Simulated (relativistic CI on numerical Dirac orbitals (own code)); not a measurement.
Pu⁶⁵⁺: computed level list

Method of calculation: Dirac-Coulomb-Breit CI, orbitals from a KLI potential per configuration, model QED, unscaled Slater integrals (own radial code, finite nucleus).

CI space (outside the closed core [Ar]): 3d10 4s, 3d10 4p, 3d10 4d, 3d10 4f, 3d10 5s, 3d10 5p, 3d10 5d, 3d10 5f, 3d10 5g, 3d9 4p2, 3d9 4s2, 3d10 6s, 3d8 4s 4p2, 3d9 4p 4d, 3d10 6p, 3d10 6d, 3d10 6f, 3d9 4p 4f, 3d9 4s 4p, 3d8 4s 4d2, 3d9 4d2, 3d10 7s, 3d9 4d 4f, 3d8 4s 4f2, 3d9 4s 4d, 3d9 4f2, 3d10 8s, 3d9 4s 4f, 3d8 4s2 4p, 3d9 4s 5s, 3d8 4s2 4d, 3d9 4s 5p, 3d8 4s2 4f, 3d8 4s 4p 4d, 3d9 4s 5d, 3d9 4s 5f. Levels of other configurations are missing.

The lowest level is 3d10 4s 2S_1/2, with 100 % of that term; Hund's rules for 3d10 4s give 2S with J = 1/2, in agreement.

```
No.  Configuration  Term    J   E (Ry)    %  Next component (%)            jj configuration (%)
  1        3d10 4s    2S  1/2    0.000  100                                            4s (100)
  2        3d10 4p   2P°  1/2   11.350  100                                         4p1/2 (100)
  3        3d10 4p   2P°  3/2   38.042  100                                         4p3/2 (100)
  4        3d10 4d    2D  3/2   54.154  100                                         4d3/2 (100)
  5        3d10 4d    2D  5/2   59.586  100                                         4d5/2 (100)
  6        3d10 4f   2F°  5/2   76.420  100                                         4f5/2 (100)
  7        3d10 4f   2F°  7/2   78.056  100                                         4f7/2 (100)
  8        3d10 5s    2S  1/2  143.073  100                                            5s (100)
  9        3d10 5p   2P°  1/2  148.569  100                                         5p1/2 (100)
 10        3d10 5p   2P°  3/2  161.284  100                                         5p3/2 (100)
 11        3d10 5d    2D  3/2  169.068  100                                         5d3/2 (100)
 12        3d10 5d    2D  5/2  171.738  100                                         5d5/2 (100)
 13        3d10 5f   2F°  5/2  179.285  100                                         5f5/2 (100)
 14        3d10 5f   2F°  7/2  180.198  100                                         5f7/2 (100)
 15        3d10 5g    2G  7/2  184.325  100                                         5g7/2 (100)
 16        3d10 5g    2G  9/2  184.732  100                                         5g9/2 (100)
 17        3d9 4s2    2D  5/2  206.170  100                                       3d5/2^5 (100)
 18        3d10 6s    2S  1/2  214.951  100                                            6s (100)
 19      3d9 4s 4p   4D°  5/2  215.943   29              29 4P°          3d5/2^5 4s 4p1/2 (100)
 20      3d9 4s 4p   2F°  7/2  216.759   41              36 4F°          3d5/2^5 4s 4p1/2 (100)
 21      3d9 4s 4p   2F°  5/2  216.819   38              26 2D°          3d5/2^5 4s 4p1/2 (100)
 22      3d9 4s 4p   2P°  3/2  216.923   38              31 2D°          3d5/2^5 4s 4p1/2 (100)
 23        3d10 6p   2P°  1/2  218.021  100                                         6p1/2 (100)
 24        3d9 4s2    2D  3/2  221.489  100                               3d3/2^3 3d5/2^6 (100)
 25        3d10 6p   2P°  3/2  225.071  100                                         6p3/2 (100)
 26    3d9 4p2(1S)    2D  5/2  228.564   37               18 4D            3d5/2^5 4p1/2^2 (99)
 27        3d10 6d    2D  3/2  229.413  100                                         6d3/2 (100)
 28        3d10 6d    2D  5/2  230.925  100                                         6d5/2 (100)
 29      3d9 4s 4p   4F°  3/2  231.290   64              17 2D°  3d3/2^3 3d5/2^6 4s 4p1/2 (100)
 30      3d9 4s 4p   2F°  5/2  232.096   39              35 4F°  3d3/2^3 3d5/2^6 4s 4p1/2 (100)
 31      3d9 4s 4p   2P°  3/2  232.300   29              26 2D°  3d3/2^3 3d5/2^6 4s 4p1/2 (100)
 32      3d9 4s 4p   4D°  1/2  232.402   53              40 2P°  3d3/2^3 3d5/2^6 4s 4p1/2 (100)
 33        3d10 6f   2F°  5/2  235.036  100                                         6f5/2 (100)
 34        3d10 6f   2F°  7/2  235.578  100                                         6f7/2 (100)
 35      3d9 4s 4p   4F°  9/2  242.641  100                              3d5/2^5 4s 4p3/2 (100)
 36      3d9 4s 4p   2D°  5/2  243.077   42              31 4P°          3d5/2^5 4s 4p3/2 (100)
 37      3d9 4s 4p   2D°  3/2  243.104   35              34 2P°          3d5/2^5 4s 4p3/2 (100)
 38      3d9 4s 4p   4D°  7/2  243.165   58              31 2F°          3d5/2^5 4s 4p3/2 (100)
 39      3d9 4s 4p   2P°  1/2  243.213   81              11 4P°          3d5/2^5 4s 4p3/2 (100)
 40    3d9 4p2(1S)    2D  3/2  244.011   42               32 4F    3d3/2^3 3d5/2^6 4p1/2^2 (99)
 41      3d9 4s 4p   2F°  7/2  244.633   73              14 4F°          3d5/2^5 4s 4p3/2 (100)
 42      3d9 4s 4p   2P°  3/2  244.741   68              19 2D°          3d5/2^5 4s 4p3/2 (100)
 43      3d9 4s 4p   2D°  5/2  244.945   66              19 2F°           3d5/2^5 4s 4p3/2 (99)
 44    3d9 4p2(3P)    4D  7/2  254.576   50               35 4F        3d5/2^5 4p1/2 4p3/2 (99)
 45    3d9 4p2(1D)    2G  9/2  254.733   63               32 4F        3d5/2^5 4p1/2 4p3/2 (95)
```

Energies count from the lowest computed level; ° marks odd parity. Percentages are summed over parent terms; the parents shown are those of the largest component, closed shells are left out there. Filled j subshells are mostly left out of the jj labels.

The mean weight of the leading LS term, summed over parents, in these 45 levels is 79 %, and that of the leading jj configuration (from the same eigenvectors) 100 %, so the LS labels are nominal.

At this charge energies of transitions that change n are usually good to better than 1 %, and those within a shell (Δn = 0) to a few per cent.

LS names give the leading component of a level, which can be under half, so a name can repeat, a term be missing and a line seem to break the LS rules.

Time and hardware: the run behind this took 3 s of wall time on one thread (processor not recorded).
